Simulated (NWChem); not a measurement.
Isomers of C₄H₄F₂O, each optimised at PBE0/def2-SVP with NWChem, gas phase unless a solvent is named. Flexible species stand in one conformer each, which need not be the lowest.  Relative energies count from the lowest isomer at each level and are electronic, without zero-point energy, on those geometries.

A: FC1=C(F)OCC1
B: C1[C@@H](C(F)F)OC=1
C: C[C@@]1(F)C=C(F)O1
D: O=C1C[C@H](F)[C@@H]1F

**Question.** Rank them by relative energy, PBE/def2-SVP (kcal/mol), lowest first.

**Answer.** D (0.0), A (1.1), C (5.1), B (14.9)
